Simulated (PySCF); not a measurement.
A PySCF script (with the pyscf-properties extension) for the NMR shieldings of `Br[Si@H]1O[SiH2][SiH2]O[SiH2][SiH2]1`, BrH₉O₂Si₅, on a GFN2-xTB geometry:

```python
import basis_set_exchange as bse
import numpy as np
from pyscf import gto, dft
from pyscf.prop import nmr

atoms = """
Br    2.079399    0.160138   -2.439876
Si    1.977033   -0.682430   -0.368664
O     1.607637    0.581670    0.573663
Si    0.810197    1.971670    0.914821
Si   -1.241539    1.859412   -0.128352
O    -1.696789    0.291803   -0.104148
Si   -1.868100   -1.321224   -0.079541
Si    0.262197   -2.234018   -0.231672
H     3.392006   -0.897527   -0.077044
H     1.686249    3.040263    0.426848
H     0.864653    1.939059    2.380800
H    -2.313233    2.561381    0.585711
H    -1.279765    2.208165   -1.552608
H    -2.543399   -1.606043    1.193246
H    -2.767359   -1.632063   -1.193893
H     0.589456   -3.111880    0.909351
H     0.434358   -3.116346   -1.401868
"""
names = dict.fromkeys(["Br", "Si", "O", "H"], "pcSseg-1")
basis = {el: gto.basis.parse(bse.get_basis(n, elements=[el], fmt="nwchem")) for el, n in names.items()}
mol = gto.M(atom=atoms, basis=basis, charge=0, verbose=0)
mf = dft.RKS(mol, xc="PBE0")
mf.grids.level = 2
mf.grids.alignment = dft.numint.BLKSIZE   # the property module wants whole blocks of grid points
mf.conv_tol = 1e-9
mf.kernel()

calc = nmr.RKS(mf)   # GIAO
C = mf.mo_coeff
Co = C[:, mf.mo_occ > 0]
resp = mf.gen_response(singlet=True, hermi=2)
def vind(x):   # induced exchange potential for any number of trial vectors
    d = np.einsum("pi,xij,qj->xpq", C, 2 * x.reshape(-1, C.shape[1], Co.shape[1]), Co, optimize=True)
    return np.einsum("xpq,pi,qj->xij", resp(d - d.transpose(0, 2, 1)), C, Co, optimize=True).ravel()
mo1, _ = nmr.rhf.solve_mo1(calc, with_cphf=vind)
sigma = calc.kernel(mo1)
for i, s in enumerate(sigma):   # ppm
    print("%2d %-2s %9.2f" % (i, mol.atom_pure_symbol(i), np.trace(s) / 3))
```

Task: What does it print?

Result: 
```
 0 Br   2441.81
 1 Si    336.88
 2 O     286.33
 3 Si    381.37
 4 Si    379.74
 5 O     346.47
 6 Si    375.90
 7 Si    471.55
 8 H      25.02
 9 H      26.30
10 H      26.13
11 H      26.24
12 H      25.90
13 H      25.87
14 H      25.85
15 H      28.18
16 H      28.32
```

These numbers come from an equivalent density-fitted implementation of the same equations, which agrees with the script to about 0.01 ppm for H and up to a few tenths of a ppm for heavy atoms, so last digits may differ.

Relativistic effects, spin–orbit coupling among them, are left out; they matter for Br and for the light atoms bonded to it.

Size and cost of the density-fitted run: 240 basis functions, 64 s wall time on 1 thread of an Arm Neoverse V2, shared host; peak memory 1.1 GiB.
